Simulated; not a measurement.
Species: Al2H6, charge 0, singlet. Al2H6 (SMILES [AlH3].[AlH3]).
B3LYP-D3(BJ)/def2-TZVP minimum from the program:
```xyz
8

Al     1.3033    -0.0050    -0.0012
Al    -1.3033     0.0050     0.0012
H      0.0044     1.1447    -0.0016
H      1.9950    -0.0056     1.4092
H      1.9924    -0.0096    -1.4129
H     -0.0044    -1.1447     0.0016
H     -1.9924     0.0096     1.4129
H     -1.9950     0.0056    -1.4092
```

Atomisation energy term by term, kcal/mol (programs: the program). Radicals and triplets start from unrestricted determinants; spin-orbit coupling is neglected. Cores are frozen in correlated methods. Rows without X2C or -DK are non-relativistic. CBS(X,Y): correlation extrapolated as X^-3, Hartree-Fock from the larger set. A bracket is a step between two methods taken in the basis named. '+ core + X2C': CCSD(T) terms for core correlation (cc-pwCVTZ, 1s frozen past Ne) and scalar relativity (cc-pVTZ-DK). For partners of very few electrons the exact lower level stands in for a higher one.

```
term                                       basis  kcal/mol
------------------  ----------------------------  --------
Hartree-Fock                         cc-pV(Q+d)Z    366.00
CCSD correlation    CBS(cc-pV(T+d)Z,cc-pV(Q+d)Z)     98.84
(T)                 CBS(cc-pV(T+d)Z,cc-pV(Q+d)Z)      2.00
CCSDT(Q) - CCSD(T)                   cc-pV(T+d)Z      0.16
core correlation                       cc-pwCVTZ     -1.51
scalar relativity                X2C, cc-pVTZ-DK     -0.96
sum: De                                              464.5
```

The step beyond CCSD(T) by other levels: CCSDT(Q) in cc-pV(D+d)Z 0.16 kcal/mol.
